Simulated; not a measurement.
Harmonic frequencies (cm⁻¹) at PBE0-D4/def2-TZVP from the program: 64, 85, 91, 147, 180, 257, 270, 424, 636, 687, 727, 1118, 1177, 1206, 1480, 1494, 1501, 2706, 3019, 3092, 3093.

Each molecule was computed in one conformer, which needn't be the lowest.

(1) Which molecule is it?
A. `[NH2][GaH][NH2]`
B. `O=C=[N][Ga]([N]=C=O)[N]=C=O`
C. `C[O][Ga]([OH])[Br]`
D. `C[O][Ga]([F])[SH]`

## Answers

(1) D.

Wall-clock times of runs on species here: PBE0-D4/def2-TZVP vibrational analysis (4 runs), 69 s to 9.2 min each. They ran on 2 threads of AMD EPYC 7R13 (where recorded), plus one NVIDIA H100 GPU for 3 of the runs. Some shared hosts and GPUs; development build.
